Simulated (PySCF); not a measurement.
Match the calculated data to a structure.

All candidates are C7H10OSi.

| technique | computed result |
| --- | --- |
| NMR, other nuclei | isotropic shieldings of nuclei other than C and H, by class: 345 (1 O), 385 (1 Si) ppm [GIAO HF/pcSseg-1] |
| Triplet | lowest triplet excitation (Tamm–Dancoff): 4.41 eV [TDA wB97X-D/def2-SVPD] |
| Valence photoelectron | vertical ionisation energy: 8.88 eV [ΔSCF wB97X-D/def2-SVPD] |
| Rotational structure | rotational constants A, B, C: 1.685, 1.407, 0.862 GHz [PBE0-D3(BJ)/def2-SVP] |
| Polarisability | 106.4 au [wB97X-D/def2-SVPD] |
| Dipole | 0.83 D [wB97X-D/def2-SVPD] |
| UV, first state | lowest singlet excitation: 6.14 eV (202 nm, f = 0.020) [TDDFT wB97X-D/def2-SVPD] |
| 1H NMR | chemical shifts (computed TMS as zero) by class: 6.05 (1 H), 5.94 (1 H), 4.59 (1 H), 3.65 (3 H), 2.37 (1 H), 1.87 (1 H), 1.30 (1 H), 1.04 (1 H) ppm [GIAO HF/pcSseg-1] |
| 13C NMR | chemical shifts (computed TMS as zero) by class: 141.2 (1 C), 139.4 (1 C), 86.3 (1 C), 76.8 (1 C), 49.3 (1 C), 14.4 (1 C), 13.4 (1 C) ppm [GIAO HF/pcSseg-1] |
| UV, strongest line | among the 10 lowest singlet transitions: S6 at 7.15 eV (173 nm, f = 0.089) [TDDFT wB97X-D/def2-SVPD] |

Electronic properties: PySCF, gas phase, density fitting. Levels stand in brackets. One conformer (not necessarily the lowest) at the PBE0-D3(BJ)/def2-SVP geometry, without solvent, vibrations or thermal averaging. NMR classes are plain means over equivalent atoms (diastereotopic ones count apart unless rotation or inversion swaps them), as if these changed places fast.

**Question.** Which candidate is it?
A. `C#CC1=C[C@@H](C)[Si@@H](O)C1`
B. `C#C[C@@H]1C[Si@@H]1/C=C/OC`
C. `C#C[SiH2]O/C=C/CC=C`
D. `C#C[C@@H]1C=CC[Si@@H]1OC`
E. `c1coc([C@@H]2CC[SiH2]2)c1`

**Answer.** D. It is `C#C[C@@H]1C=CC[Si@@H]1OC`. Numbering: `[CH:1]#[C:2][C@@H:3]1[CH:4]=[CH:5][CH2:6][Si@@H:7]1[O:8][CH3:9]`. Its formula, C7H10OSi, gives 4 degrees of unsaturation: 1 ring and 3 π bonds in the structure found. 7 carbons fall into 7 classes; from least to most shielded: alkene CH carbon [C4] (141.2 ppm), alkene CH carbon [C5] (139.4 ppm), alkyne carbon [C2] (86.3 ppm), terminal alkyne carbon [C1] (76.8 ppm), methoxy carbon [C9] (49.3 ppm), ring sp3 carbon bound to silicon [C3] (14.4 ppm), ring sp3 carbon bound to silicon [C6] (13.4 ppm). Hydrogen classes from least to most shielded: 1 H on an alkene CH carbon, C5 (6.05 ppm), 1 H on an alkene CH carbon, C4 (5.94 ppm), 1 H on an oxygen-bound silicon, Si7 (4.59 ppm), 3 H on a methoxy carbon, C9 (3.65 ppm, a mean of values up to 0.8 ppm apart in this geometry), 1 H on a terminal alkyne carbon, C1 (2.37 ppm), 1 H on an sp3 carbon bound to silicon, C3 (1.87 ppm), 1 H on an sp3 carbon bound to silicon, C6 (1.30 ppm), 1 H on an sp3 carbon bound to silicon, C6 (1.04 ppm). The other shieldings belong to: 345 ppm, silyl ether oxygen [O8]; 385 ppm, oxygen-bound silicon [Si7]. The first electron is taken from the HOMO, whose largest Löwdin shares are 0.22 on the terminal alkyne carbon, 0.17 on the alkyne carbon, 0.14 on an sp3 carbon bound to silicon and 0.09 on an alkene CH carbon. The optimised geometry has point group C1 and is an asymmetric top.

The others, at the same levels:
- `C#C[SiH2]O/C=C/CC=C` fails: its computed 13C shifts are 151.1 (1 C), 149.1 (1 C), 121.7 (1 C), 113.1 (1 C), 110.4 (1 C), 83.9 (1 C), 31.9 (1 C) ppm, 1H shifts are 6.43 (1 H), 5.77 (1 H), 5.34 (1 H), 5.16 (1 H), 4.86 (1 H), 4.37 (2 H), 2.91 (1 H), 2.45 (2 H) ppm and lowest singlet excitation is 5.79 eV (214 nm, f = 0.000) (against 6.14 eV).
- `C#CC1=C[C@@H](C)[Si@@H](O)C1` fails: its computed 13C shifts are 158.2 (1 C), 129.5 (1 C), 90.1 (1 C), 78.3 (1 C), 20.7 (1 C), 18.7 (1 C), 14.0 (1 C) ppm, 1H shifts are 6.34 (1 H), 4.70 (1 H), 3.62 (1 H), 1.47 (1 H), 1.34 (1 H), 1.19 (1 H), 1.14 (3 H), 1.12 (1 H) ppm and lowest singlet excitation is 5.49 eV (226 nm, f = 0.328) (against 6.14 eV).
- `C#C[C@@H]1C[Si@@H]1/C=C/OC` fails: its computed 13C shifts are 171.7 (1 C), 90.2 (1 C), 82.8 (1 C), 72.4 (1 C), 50.0 (1 C), 0.1 (1 C), -11.4 (1 C) ppm, 1H shifts are 6.77 (1 H), 3.98 (1 H), 3.44 (3 H), 3.40 (1 H), 2.26 (1 H), 0.97 (1 H), 0.63 (1 H), 0.48 (1 H) ppm and lowest singlet excitation is 5.56 eV (223 nm, f = 0.269) (against 6.14 eV).
- `c1coc([C@@H]2CC[SiH2]2)c1` fails: its computed lowest singlet excitation is 5.73 eV (216 nm, f = 0.333) (against 6.14 eV), vertical ionisation energy is 7.91 eV (against 8.88 eV) and lowest triplet excitation (Tamm–Dancoff) is 3.93 eV (against 4.41 eV).

Each candidate is one conformer, not necessarily the lowest. The conformers computed, where there is a choice (atom-mapped SMILES and torsion angles):
- `[CH:1]#[C:2][SiH2:3][O:4]/[CH:5]=[CH:6]/[CH2:7][CH:8]=[CH2:9]`: C2–Si3–O4–C5 65°, Si3–O4–C5–C6 -4°, C5–C6–C7–C8 -116°, C6–C7–C8–C9 -119°
- `[CH:1]#[C:2][C@@H:3]1[CH2:4][Si@@H:5]1/[CH:6]=[CH:7]/[O:8][CH3:9]`: C4–Si5–C6–C7 149°, C6–C7–O8–C9 -1°
- `[cH:1]1[cH:2][o:3][c:4]([C@@H:5]2[CH2:6][CH2:7][SiH2:8]2)[cH:9]1`: O3–C4–C5–C6 52°

The conformers of `C#C[C@@H]1C=CC[Si@@H]1OC` and `C#CC1=C[C@@H](C)[Si@@H](O)C1` aren't listed.

Wall time of the runs with 19 atoms in the input: HF/pcSseg-1 NMR shielding (4 runs), 31 to 36 s each; TDDFT wB97X-D/def2-SVPD (5 runs), 4.5 to 13 min each; PBE0-D3(BJ)/def2-SVP geometry optimisation, 10 min. They ran on one thread of various AMD EPYC, Arm Neoverse and Intel Xeon processors. The times give a sense of scale, and aren't a controlled comparison. The hosts were shared, so the times are rough.
